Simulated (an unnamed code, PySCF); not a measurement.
PySCF was given this input:
```python
from pyscf import gto, scf, cc

mol = gto.M(
    atom='''
Si    3.03702902    1.31239120   -0.19925029
Si    0.84509366    0.39877702   -0.35013672
Si   -0.93482766   -0.58266511    0.87048145
Si   -2.92199463   -1.12710971   -0.29503311
H     3.67388131    1.35043424   -1.52102449
H     3.78758058    0.44738531    0.71649566
H     2.87759956    2.66315328    0.34979423
H     0.45498205    0.49349356   -1.76963869
H    -0.21494122   -1.71375730    1.48899980
H    -1.06921488    0.40776614    1.95713409
H    -3.85488053   -1.75467182    0.63511184
H    -3.45839870    0.12027811   -0.83976795
H    -2.55081353   -2.03358904   -1.38196322
''',
    basis='sto-3g',
    charge=1,
    verbose=4,
)

mf = scf.RHF(mol)
mf.kernel()

mycc = cc.CCSD(mf, frozen=20)
mycc.kernel()
et = mycc.ccsd_t()
print('E(CCSD(T)) = %.10f' % (mycc.e_tot + et))
```

Task: Convert this to an input for the unnamed code.

Result: One answer among several that fit: 
Unnamed-code input:
```yaml
crystal:
  periodic: [false, false, false]
  atoms:
    - {symbol: Si, position_ang: [3.03702902, 1.31239120, -0.19925029]}
    - {symbol: Si, position_ang: [0.84509366, 0.39877702, -0.35013672]}
    - {symbol: Si, position_ang: [-0.93482766, -0.58266511, 0.87048145]}
    - {symbol: Si, position_ang: [-2.92199463, -1.12710971, -0.29503311]}
    - {symbol: H, position_ang: [3.67388131, 1.35043424, -1.52102449]}
    - {symbol: H, position_ang: [3.78758058, 0.44738531, 0.71649566]}
    - {symbol: H, position_ang: [2.87759956, 2.66315328, 0.34979423]}
    - {symbol: H, position_ang: [0.45498205, 0.49349356, -1.76963869]}
    - {symbol: H, position_ang: [-0.21494122, -1.71375730, 1.48899980]}
    - {symbol: H, position_ang: [-1.06921488, 0.40776614, 1.95713409]}
    - {symbol: H, position_ang: [-3.85488053, -1.75467182, 0.63511184]}
    - {symbol: H, position_ang: [-3.45839870, 0.12027811, -0.83976795]}
    - {symbol: H, position_ang: [-2.55081353, -2.03358904, -1.38196322]}
basis:
  gaussian:
    orbitals: STO-3G
total_charge: 1
magnetization: {spin_polarized: false}
correlation: {method: ccsd_t, electrons: outside_noble_gas}
accuracy: high
```

Both were run: PySCF gave -1147.713748 Eh and the unnamed code -1147.713748 Eh, 0.000 mEh apart.
